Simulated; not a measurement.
One change: `B[O][AlH][CH2]S` becomes `B[O][AlH][CH3]`.

PBE0-D4/def2-TZVP geometries, multiplicity 1. Each molecule was computed in one conformer, which needn't be the lowest.

```csv
property,`B[O][AlH][CH2]S`
LUMO energy (PBE/def2-TZVPP) / eV,-1.75
LUMO energy (B3LYP/def2-TZVPP) / eV,-1.17
size of the dipole moment (PBE/def2-TZVPP) / D,2.63
HOMO energy (PBE0/def2-TZVPP) / eV,-6.87
HOMO energy (B3LYP/def2-TZVPP) / eV,-6.63
HOMO–LUMO gap (ωB97M-V/def2-TZVPP) / eV,9.73
```

What does the change do to each property? (Estimate.)

Computed: 
```tsv
property	`B[O][AlH][CH3]`	shift
LUMO energy (PBE/def2-TZVPP) / eV	-1.54	0.21
LUMO energy (B3LYP/def2-TZVPP) / eV	-0.98	0.19
size of the dipole moment (PBE/def2-TZVPP) / D	1.75	-0.88
HOMO energy (PBE0/def2-TZVPP) / eV	-7.84	-0.97
HOMO energy (B3LYP/def2-TZVPP) / eV	-7.66	-1.03
HOMO–LUMO gap (ωB97M-V/def2-TZVPP) / eV	10.99	1.26
```

With PBE0 the HOMO falls by 0.97 eV and the LUMO rises by 0.20 eV, so the gap widens by about 1.17 eV. PBE moves the HOMO by -0.81 eV and ωB97M-V by -1.08 eV. Dipoles are sizes alone; their direction can turn.

B3LYP here is the variant with VWN-RPA as its local correlation; programs differ in this.

Positive LUMOs are unbound, so they and the gaps depend on the basis.

Wall times of runs on species here (10 to 11 atoms): PBE0-D4/def2-TZVPP single point (2 runs), 2.8 to 3.3 s each on 2 to 4 threads; PBE0-D4/def2-TZVP vibrational analysis, 2.2 min on 2 threads. They ran on Arm Neoverse V1 or Arm Neoverse V2. The hosts were shared, so the times are rough. The program was a development build.
